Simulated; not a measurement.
The gradient vanishes at this geometry of C2H2F2Si (drawn as FC1=C[Si@@H]1F).

```xyz
7

F     -1.5746    -1.7835     0.0000
C     -0.7317    -0.7515     0.0000
C      0.6344    -0.7697     0.0000
Si     0.0161     0.9190     0.0000
F      1.2631     1.9418     0.0000
H      1.4008    -1.5397     0.0000
H     -1.0081     1.9835     0.0000
```
Charge 0, spin multiplicity 1.

Question: Minimum or saddle, according to frozen-core MP2/def2-TZVP, restricted?

Answer: First-order saddle, 310i cm⁻¹. Modes (cm⁻¹): 310i, 261, 280, 353, 596, 598, 744, 875, 917, 1029, 1060, 1234, 1532, 2275, 3194. The lowest imaginary mode moves mainly H7, H6. Stepping along it and relaxing lowers the energy by 29.9 kcal/mol: the bonds are kept (that point against this one: sorted bond angles differing by up to 30°; F–C–Si–F torsions 74° against 180°), and the point group is then C1 (minimum).
